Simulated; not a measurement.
Fr LXXVI, 12 electrons, occupied as [Ne] 3s2. Method: scalar-relativistic Kohn-Sham, SCAN, spin-unpolarised, spherical densities, finite nucleus; meta-GGA in the generalised Kohn-Sham scheme; Fermi nuclear charge, rms radius 5.6951 fm; computed with a radial shooting solver on a logarithmic mesh with Libxc functionals.

Unscreened Slater integrals over Kohn-Sham orbitals (hartree).

F0(3s,3s): 6.0499
F0(3s,2p): 7.8874
G1(3s,2p): 0.84724
F0(3s,2s): 7.7779
G0(3s,2s): 0.68964
F0(3s,1s): 9.2412
G0(3s,1s): 0.52417
F0(2p,2p): 16.204
F2(2p,2p): 7.6374
F0(2p,2s): 15.301
G1(2p,2s): 8.8557
F0(2p,1s): 22.161
G1(2p,1s): 4.2170
F0(2s,2s): 14.754
F0(2s,1s): 21.065
G0(2s,1s): 2.2531
F0(1s,1s): 64.727

The run behind this took 0.04 s on one thread (processor not recorded).
